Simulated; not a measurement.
Trend from Fe+ to Hs+: ionisation energy by Delta-SCF between NIST ground configurations, and size. Calculated with a radial shooting solver on a logarithmic mesh with Libxc functionals: Dirac Kohn-Sham, LDA (Slater exchange, Perdew-Wang correlation), spin-unpolarised, spherical densities, point nucleus; open shells are shared between the two j in proportion to 2j + 1.

| species | configuration | configuration of the ion | IE (eV) | NIST (eV) | kind | outermost | <r> outermost (bohr) | r at 0.001 e/bohr^3 (bohr) |
|---|---|---|---|---|---|---|---|---|
| Fe+ | [Ar] 3d6 4s1 | [Ar] 3d6 | 16.485 | 16.199 | exp. | 4s1/2 | 2.69 | 3.87 |
| Ru+ | [Kr] 4d7 | [Kr] 4d6 | 18.437 | 16.8 | semi-emp. | 4d5/2 | 1.65 | 3.83 |
| Os+ | [Xe] 4f14 5d6 6s1 | [Xe] 4f14 5d6 | 17.277 | 17 | semi-emp. | 6s1/2 | 2.76 | 4.16 |
| Hs+ | [Rn] 5f14 6d5 7s2 | [Rn] 5f14 6d5 7s1 | 20.102 | 18.2 | semi-emp. | 7s1/2 | 2.59 | 4.31 |

Reference values: NIST Atomic Spectra Database (exp. = measured, semi-emp. = semi-empirical, theory = theoretical value adopted there). Spin polarisation and multiplet splitting are left out, so open shells lie too high by an amount that depends on their filling. Sharing an open shell by 2j + 1 raises it above the true ground level by a part of the spin-orbit splitting, which enters the differences from NIST.

Beside tabulated values, note that spin-unpolarised runs miss the spin-polarisation part of the exchange energy of open shells.

Run times: 8 timed runs behind this took 0.1 to 0.25 s of wall time each (median 0.17 s), on one thread (processor not recorded).
